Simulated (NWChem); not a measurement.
System: C$_{2}$H$_{5}$FOSi; SMILES O=C[C@H](F)[SiH3]

Here is an NWChem input.

```
start job
memory heap 200 mb stack 900 mb global 1100 mb
geometry units angstroms noautoz
  O      0.807620     1.986511     0.090859
  C     -0.204212     1.368351     0.281342
  C     -0.508155     0.041088    -0.357793
  F     -1.734753    -0.413122     0.081058
  Si     0.835339    -1.280719     0.023188
  H     -1.015702     1.723605     0.970158
  H     -0.547675     0.191732    -1.453897
  H      0.365732    -2.573148    -0.551251
  H      0.979771    -1.400628     1.502144
  H      2.121897    -0.864693    -0.600134
end
basis spherical
  * library sto-3g
end
dft
  xc xpbe96 cpbe96
  iterations 150
  mulliken
end
task dft energy
```

NWChem printed, in part:

```
             Northwest Computational Chemistry Package (NWChem) 7.3.0
             --------------------------------------------------------

 C1  symmetry detected

                             Geometry "geometry" -> ""
                             -------------------------

 Output coordinates in angstroms (scale by  1.889725989 to convert to a.u.)

  No.       Tag          Charge          X              Y              Z
 ---- ---------------- ---------- -------------- -------------- --------------
    1 O                    8.0000     0.81229692     1.98850290    -0.03894447
    2 C                    6.0000    -0.20098755     1.38509364     0.18768609
    3 C                    6.0000    -0.51355553     0.02846006    -0.38182998
    4 F                    9.0000    -1.73965162    -0.39771573     0.08561215
    5 Si                  14.0000     0.82661973    -1.27804827     0.05892239
    6 H                    1.0000    -1.00744965     1.77823383     0.86166574
    7 H                    1.0000    -0.55818959     0.12354794    -1.48394863
    8 H                    1.0000     0.34886778    -2.59591110    -0.44691775
    9 H                    1.0000     0.97828283    -1.32349135     1.54131331
   10 H                    1.0000     2.11156007    -0.89960741    -0.59111629

 Effective nuclear repulsion energy (a.u.)     221.4790256197

  pbe96 is a nonlocal functional; adding pw91lda local functional.

                                 NWChem DFT Module
                                 -----------------

 Summary of "ao basis" -> "ao basis" (spherical)
 ------------------------------------------------------------------------------
       Tag                 Description            Shells   Functions and Types
 ---------------- ------------------------------  ------  ---------------------
 O                           sto-3g                  3        5   2s1p
 C                           sto-3g                  3        5   2s1p
 F                           sto-3g                  3        5   2s1p
 Si                          sto-3g                  5        9   3s2p
 H                           sto-3g                  1        1   1s

            General Information
            -------------------
          SCF calculation type: DFT
          Wavefunction type:  closed shell.
          No. of atoms     :    10
          No. of electrons :    48
           Alpha electrons :    24
            Beta electrons :    24
          Charge           :     0
          Spin multiplicity:     1
          Use of symmetry is: off; symmetry adaption is: off
          Maximum number of iterations: 150
          AO basis - number of functions:    34
                     number of shells:    22
          Convergence on energy requested:  1.00D-06
          Convergence on density requested:  1.00D-05
          Convergence on gradient requested:  5.00D-04

              XC Information
              --------------
          PerdewBurkeErnzerhof Exchange Functional  1.000
            Perdew 1991 LDA Correlation Functional  1.000 local
           PerdewBurkeErnz. Correlation Functional  1.000 non-local

             Grid Information
             ----------------
          Grid used for XC integration:  medium
          Radial quadrature: Mura-Knowles
          Angular quadrature: Lebedev.
          Tag              B.-S. Rad. Rad. Pts. Rad. Cut. Ang. Pts.
          ---              ---------- --------- --------- ---------
          O                   0.60       49          11.0       434
          C                   0.70       49          10.0       434
          F                   0.50       49          10.0       434
          Si                  1.10       88          10.0       590
          H                   0.35       45          11.0       434
          Grid pruning is: on
          Number of quadrature shells:   509
          Spatial weights used:  Erf1

      Superposition of Atomic Density Guess
      -------------------------------------

 Sum of atomic energies:        -533.91958805

      Non-variational initial energy
      ------------------------------

 Total energy =    -534.241880
 1-e energy   =   -1187.731074
 2-e energy   =     432.010168
 HOMO         =      -0.115908
 LUMO         =       0.205623

     ---------------------------------------------
      Total Density - Mulliken Population Analysis
     ---------------------------------------------

    Atom       Charge   Shell Charges
 -----------   ------   -------------------------------------------------------
    1 O    8     8.80   2.00  1.85  4.95
    2 C    6     5.30   1.99  1.19  2.11
    3 C    6     5.73   1.99  1.29  2.45
    4 F    9     9.43   2.00  1.93  5.50
    5 Si  14    13.19   2.00  1.99  5.88  1.28  2.04
    6 H    1     1.00   1.00
    7 H    1     0.97   0.97
    8 H    1     1.20   1.20
    9 H    1     1.20   1.20
   10 H    1     1.19   1.19

   convergence    iter        energy       DeltaE   RMS-Dens  Diis-err
 ---------------- ----- ----------------- --------- --------- ---------
 d= 0,ls=0.0,diis     1   -536.2094182767 -7.58D+02  1.19D-01  1.63D+00
 d= 0,ls=0.0,diis     2   -534.6862360972  1.52D+00  8.86D-02  1.36D+01
 d= 0,ls=0.0,diis     3   -536.4765897165 -1.79D+00  1.12D-02  7.95D-02
 d= 0,ls=0.0,diis     4   -536.4844312334 -7.84D-03  5.21D-03  3.12D-02
 d= 0,ls=0.0,diis     5   -536.4894069852 -4.98D-03  1.09D-03  6.65D-04
  Resetting Diis
 d= 0,ls=0.0,diis     6   -536.4894735181 -6.65D-05  4.36D-04  2.14D-04
 d= 0,ls=0.0,diis     7   -536.4895073417 -3.38D-05  7.50D-05  7.98D-07
 d= 0,ls=0.0,diis     8   -536.4895067793  5.62D-07  5.42D-05  4.84D-06
 d= 0,ls=0.0,diis     9   -536.4895074640 -6.85D-07  9.55D-06  7.70D-08

         Total DFT energy =     -536.489507463974
      One electron energy =    -1184.708137731859
           Coulomb energy =      479.123698298246
    Exchange-Corr. energy =      -52.384093650053
 Nuclear repulsion energy =      221.479025619692

 Numeric. integr. density =       47.999993486988

                       DFT Final Molecular Orbital Analysis
                       ------------------------------------

 Vector   22  Occ=2.000000D+00  E=-1.341958D-01
              MO Center= -1.0D+00,  3.0D-01,  4.3D-02, r^2= 2.7D+00
   Bfn.  Coefficient  Atom+Function         Bfn.  Coefficient  Atom+Function
  ----- ------------  ---------------      ----- ------------  ---------------
    19      0.580277   4 F  py               20      0.571451   4 F  pz
     4      0.304637   1 O  py                5      0.296801   1 O  pz
     3     -0.233413   1 O  px                7     -0.163275   2 C  s
    30     -0.160518   6 H  s                 9      0.145247   2 C  py
    12      0.130020   3 C  s                31      0.125742   7 H  s

 Vector   23  Occ=2.000000D+00  E=-1.061765D-01
              MO Center= -1.3D+00, -2.8D-01, -2.2D-02, r^2= 1.7D+00
   Bfn.  Coefficient  Atom+Function         Bfn.  Coefficient  Atom+Function
  ----- ------------  ---------------      ----- ------------  ---------------
    20      0.648372   4 F  pz               18      0.437863   4 F  px
    19     -0.434167   4 F  py               31      0.244343   7 H  s
     4     -0.196642   1 O  py               28     -0.170721   5 Si py
    27      0.151883   5 Si px               26     -0.130941   5 Si s
     3      0.117190   1 O  px               13     -0.113661   3 C  px

 Vector   24  Occ=2.000000D+00  E=-8.258125D-02
              MO Center= -1.3D-01,  1.1D+00,  3.9D-02, r^2= 3.1D+00
   Bfn.  Coefficient  Atom+Function         Bfn.  Coefficient  Atom+Function
  ----- ------------  ---------------      ----- ------------  ---------------
     4      0.569044   1 O  py               19     -0.492297   4 F  py
     5      0.451577   1 O  pz               30     -0.322679   6 H  s
    14      0.254395   3 C  py               20     -0.182160   4 F  pz
     3     -0.179912   1 O  px               12      0.133617   3 C  s
     7      0.099898   2 C  s                 9     -0.095517   2 C  py

 Vector   25  Occ=0.000000D+00  E= 4.446609D-02
              MO Center=  2.2D-01,  1.5D+00,  3.5D-02, r^2= 1.5D+00
   Bfn.  Coefficient  Atom+Function         Bfn.  Coefficient  Atom+Function
  ----- ------------  ---------------      ----- ------------  ---------------
    10     -0.635664   2 C  pz                5      0.586550   1 O  pz
     8     -0.355622   2 C  px                9      0.344378   2 C  py
     3      0.321034   1 O  px                4     -0.314785   1 O  py
    31     -0.211394   7 H  s                26      0.170326   5 Si s
    27     -0.161543   5 Si px               28      0.125331   5 Si py

 Vector   26  Occ=0.000000D+00  E= 2.259734D-01
              MO Center= -3.4D-01, -4.5D-01, -5.7D-02, r^2= 2.7D+00
   Bfn.  Coefficient  Atom+Function         Bfn.  Coefficient  Atom+Function
  ----- ------------  ---------------      ----- ------------  ---------------
    13      0.736074   3 C  px               27      0.552312   5 Si px
    18      0.494074   4 F  px               32      0.369415   8 H  s
    34     -0.340097  10 H  s                17      0.322393   4 F  s
    26     -0.318915   5 Si s                30      0.303336   6 H  s
    33      0.279150   9 H  s                15     -0.194169   3 C  pz

 Vector   27  Occ=0.000000D+00  E= 2.400970D-01
              MO Center=  6.5D-01, -7.6D-01, -8.3D-02, r^2= 2.4D+00
   Bfn.  Coefficient  Atom+Function         Bfn.  Coefficient  Atom+Function
  ----- ------------  ---------------      ----- ------------  ---------------
    26      1.098002   5 Si s                34     -0.681013  10 H  s
    12     -0.634093   3 C  s                14      0.466087   3 C  py
    33     -0.448348   9 H  s                28      0.397303   5 Si py
    32     -0.297413   8 H  s                18      0.280343   4 F  px
    13     -0.230632   3 C  px               22     -0.214413   5 Si s

[...]
```

Level: PBE/STO-3G. The geometry was optimised at PBE0/def2-SVP.
